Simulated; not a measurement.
Reactions of `O[SiH](F)N[Si](O)(F)F`.

Isolated molecules relaxed with PBE0-D4/def2-TZVP; ΔE leaves out vibrations. CBS: MP2 limit from def2 TZ/QZ plus the TZ coupled-cluster correction, frozen cores. This one scheme is used for every species, atoms too. Open shells (•) are unrestricted, without spin–orbit coupling. Spin–orbit coupling would lower the free atoms: a little for F, O, Si. Each species was taken in one conformer, which may not be the lowest.

(1) Order these by ΔE at CCSD(T)/CBS, lowest first. (Estimate.)
A. `O[SiH](F)N[Si](O)(F)F` → 3 F• + 4 H• + N• + 2 O• + 2 Si•
B. `O[SiH](F)N[Si](O)(F)F` + `C[SiH](N)O` → `C[Si@H](O)N[Si@@H](O)F` + `N[Si](O)(F)F`
C. `O[SiH](F)N[Si](O)(F)F` + `NBS` → `O[SiH](F)NBS` + `N[Si](O)(F)F`
D. `O[SiH](F)N[Si](O)(F)F` → `[NH][SiH](O)F`• + `O[Si](F)F`•
E. `O[SiH](F)N[Si](O)(F)F` + CH₃OH → `CO[Si](O)(F)F` + `N[SiH](O)F`
F. `O[SiH](F)N[Si](O)(F)F` + H₂ → `O[SiH2]N[Si](O)(F)F` + H–F
G. `O[SiH](F)N[Si](O)(F)F` + H₂ → `O[SiH](F)F` + `N[SiH](O)F`
H. `O[SiH](F)N[Si](O)(F)F` → `O[SiH](O)N[Si](F)(F)F`

Largest T1 diagnostic: 0.014, for `O[Si](F)F`•.

Results:

(1) E (-34.3 kJ/mol), B (-8.3 kJ/mol), H (+5.8 kJ/mol), C (+14.2 kJ/mol), G (+61.2 kJ/mol), F (+143.4 kJ/mol), D (+555.0 kJ/mol), A (+5153.4 kJ/mol).

Wall-clock times of runs on species here: PBE0-D4/def2-TZVP vibrational analysis (13 runs), 0.15 s to 4.2 min each. They ran on 2 to 4 threads of various AMD EPYC and Arm Neoverse processors (where recorded), plus one NVIDIA H100 GPU for one of the runs. Some shared hosts and GPUs; development build.
